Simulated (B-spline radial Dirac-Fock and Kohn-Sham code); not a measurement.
Electron momentum distribution of U¹²⁺: Compton profiles

System: the U¹²⁺ ion, [Xe] 4f14 5d10 6s2.

Method: the impulse approximation on relativistic Hartree-Fock (Dirac-Fock) wave functions, averaged over the configuration. Computed with a radial atomic solver. pz is in atomic units of momentum; subshell profiles are per electron, for a selection of subshells; open shells are spread over both j values by their weights.

| pz | J total | J 3d3/2 | J 3d5/2 | J 5d3/2 | J 6s1/2 |
| --- | --- | --- | --- | --- | --- |
| 0 | 6.423 | 0.0243 | 0.0252 | 0.137 | 0.438 |
| 0.2 | 6.378 | 0.0243 | 0.0252 | 0.137 | 0.419 |
| 0.3 | 6.325 | 0.0243 | 0.0252 | 0.137 | 0.397 |
| 0.4 | 6.255 | 0.0243 | 0.0252 | 0.137 | 0.368 |
| 0.5 | 6.171 | 0.0243 | 0.0252 | 0.137 | 0.333 |
| 0.6 | 6.078 | 0.0243 | 0.0252 | 0.137 | 0.296 |
| 0.8 | 5.876 | 0.0243 | 0.0252 | 0.137 | 0.220 |
| 1 | 5.677 | 0.0243 | 0.0252 | 0.137 | 0.154 |
| 1.2 | 5.493 | 0.0243 | 0.0252 | 0.136 | 0.105 |
| 1.4 | 5.324 | 0.0243 | 0.0252 | 0.135 | 0.0750 |
| 1.6 | 5.164 | 0.0243 | 0.0252 | 0.132 | 0.0607 |
| 1.8 | 5.001 | 0.0243 | 0.0252 | 0.128 | 0.0560 |
| 2 | 4.825 | 0.0243 | 0.0252 | 0.123 | 0.0555 |
| 2.5 | 4.315 | 0.0243 | 0.0252 | 0.105 | 0.0505 |
| 3 | 3.763 | 0.0243 | 0.0252 | 0.0803 | 0.0341 |
| 4 | 2.886 | 0.0243 | 0.0252 | 0.0360 | 0.0101 |
| 5 | 2.395 | 0.0243 | 0.0251 | 0.0132 | 0.00742 |
| 7 | 1.788 | 0.0240 | 0.0248 | 0.00603 | 0.00391 |
| 10 | 1.086 | 0.0227 | 0.0232 | 0.00390 | 0.000893 |
| 15 | 0.5360 | 0.0174 | 0.0173 | 0.000577 | 0.000455 |
| 20 | 0.3075 | 0.0109 | 0.0105 | 0.000412 | 9.92e-05 |
| 30 | 0.1242 | 0.00315 | 0.00281 | 0.000204 | 6.44e-05 |
| 40 | 0.05968 | 0.000822 | 0.000681 | 5.86e-05 | 1.79e-05 |
| 60 | 0.01961 | 7.15e-05 | 5.14e-05 | 5.10e-06 | 2.56e-06 |
| 100 | 0.004637 | 1.86e-06 | 1.00e-06 | < 1e-6 | 1.61e-06 |

J(0) = 6.423. The 6s1/2 subshell gives the largest part, 14 %.

Mean momentum ⟨p⟩ by subshell (a.u.): 1s1/2 111, 2s1/2 39.6, 2p1/2 51.3, 2p3/2 41.3, 3s1/2 19.6, 3p1/2 23.3, 3p3/2 20.3, 3d3/2 24.4, 3d5/2 23.5, 4s1/2 10.5, 4p1/2 11.8, 4p3/2 10.6, 4d3/2 11.9, 4d5/2 11.5, 4f5/2 12.6, 4f7/2 12.4, 5s1/2 5.25, 5p1/2 5.65, 5p3/2 5.11, 5d3/2 5.30, 5d5/2 5.13, 6s1/2 2.82.
